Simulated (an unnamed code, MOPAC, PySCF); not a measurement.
adamantane-like cage (HSn)3(2,2,2-trifluoroethylSn)O6, neutral singlet in the gas phase. In the def2 sets core potentials replace the inner electrons of Sn.

Cartesian coordinates (Å):
```xyz
20

Sn     0.1761     0.4813     0.3758
Sn     0.2002    -1.9054    -2.0686
Sn    -2.1521     0.5920    -2.1248
Sn    -2.3128    -1.8601     0.2695
O      1.2124    -0.7347    -0.8087
O     -0.9572     1.5651    -0.8570
O     -1.1092    -0.6917     1.3493
O     -3.2479    -0.6023    -0.9636
O     -1.0838    -2.8964    -0.9096
O     -0.9379    -0.6435    -3.1115
H      1.1856    -2.9045    -3.0255
H     -3.0695     1.6092    -3.1304
H     -3.3600    -2.8246     1.1967
C      1.2845     1.7403     1.7248
C      2.6919     1.2613     1.9645
F      3.4306     1.3165     0.8444
F      3.3132     2.0102     2.8924
F      2.7086    -0.0123     2.4023
H      0.7293     1.7442     2.6726
H      1.2979     2.7559     1.3074
```
Charge 0, spin multiplicity 1.

All levels are single points at this geometry (B3LYP-D3(BJ)/def2-SVP); Pople sets use spherical d functions. Orbital energies aren't observables, and empty levels follow the basis.

AM1 in MOPAC gives HOMO (eV) = -9.14.

Question: Estimate the HOMO (eV) from each of these levels: B3LYP-D3(BJ)/def2-SVP in the unnamed code; CAM-B3LYP-D3(BJ)/def2-SVP in the unnamed code; PBE-D3(BJ)/def2-SVP in the unnamed code; B3LYP/6-31G* (LANL2DZ on Sn) in PySCF; PBE/6-31G* (LANL2DZ on Sn) in PySCF; HF/6-31G* (LANL2DZ on Sn) in PySCF; PM3 in MOPAC; PM6 in MOPAC; PM7 in MOPAC.

Answer: 
```csv
level,HOMO (eV)
B3LYP-D3(BJ)/def2-SVP in the unnamed code,-7.93
CAM-B3LYP-D3(BJ)/def2-SVP in the unnamed code,-9.67
PBE-D3(BJ)/def2-SVP in the unnamed code,-6.53
B3LYP/6-31G* (LANL2DZ on Sn) in PySCF,-7.87
PBE/6-31G* (LANL2DZ on Sn) in PySCF,-6.49
HF/6-31G* (LANL2DZ on Sn) in PySCF,-12.21
PM3 in MOPAC,-11.40
PM6 in MOPAC,-11.17
PM7 in MOPAC,-10.00
```
